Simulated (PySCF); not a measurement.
**Finite-field polarisability of Ca(2+) (calcium, charge +2)**

[Ar], closed-shell 1S. All numbers are calculated (PySCF 2.14, the spin-free X2C one-electron Hamiltonian (Gaussian nucleus), in x2c-QZVPPall with one added diffuse shell each of s, p, d, f type (12s8p5d4f, 89 functions)). Frozen: [Ne]. Energy changes in a uniform field (μhartree):

```tsv
axis	F (au)	HF	MP2	CCSD	CCSD(T)
x	0.0079	-100.657	-101.697	-101.580	-101.695
x	0.0158	-402.663	-406.826	-406.358	-406.817
```

Derive α along x at CCSD(T) from the two fields.

With ΔE = −αF²/2 − γF⁴/24, α = −(16 ΔE(F) − ΔE(2F))/(6F²) = 3.259 bohr³.

And the mean polarisability at each level?

HF 3.226, MP2 3.259, CCSD 3.255, CCSD(T) 3.259 bohr³.
